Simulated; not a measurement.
The gradient vanishes at this geometry of GeF4.

```xyz
5

Ge     0.0000     0.0000     0.0000
F      1.3807     0.0000    -0.9762
F      0.0000     1.3807     0.9762
F     -1.3807     0.0000    -0.9762
F      0.0000    -1.3807     0.9762
```
Charge 0, spin multiplicity 1.

Task: A frequency calculation with frozen-core MP2/def2-TZVP, restricted follows. What does it show?

Result: Minimum. Harmonic wavenumbers (cm⁻¹): 205, 205, 274, 274, 274, 738, 806, 806, 806.
